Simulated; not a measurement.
Species: Ts0.75+. Configuration: [Xe] 4f(up 7, down 6.25) 5d10 5f14 6s2 6p6 6d10 7s2 7p5 (fractional occupations, a model configuration). All-electron calculation, scalar-relativistic Kohn-Sham, LDA (Slater exchange, Perdew-Wang correlation), spin-polarised, spherical densities, finite nucleus; open shells are filled with parallel spins first (spin-orbit coupling, left out, can overturn this in heavy ions); Fermi nuclear charge, rms radius 6.13 fm (estimated from 0.836 A^(1/3) + 0.57 fm). Program: a radial shooting solver on a logarithmic mesh with Libxc functionals.

X-ray form factor f0, the Fourier transform of the density (f0(0) = 116.25):

| sin(theta)/lambda (1/angstrom) | f0 (electrons) |
|---|---|
| 0.05 | 114.694 |
| 0.1 | 110.611 |
| 0.15 | 105.233 |
| 0.2 | 99.579 |
| 0.25 | 94.140 |
| 0.3 | 89.051 |
| 0.4 | 79.909 |
| 0.5 | 72.038 |
| 0.6 | 65.327 |
| 0.8 | 54.720 |
| 1 | 46.805 |
| 1.25 | 39.502 |
| 1.5 | 34.191 |
| 2 | 26.580 |

The run behind this took 0.34 s of wall time on one thread (processor not recorded).
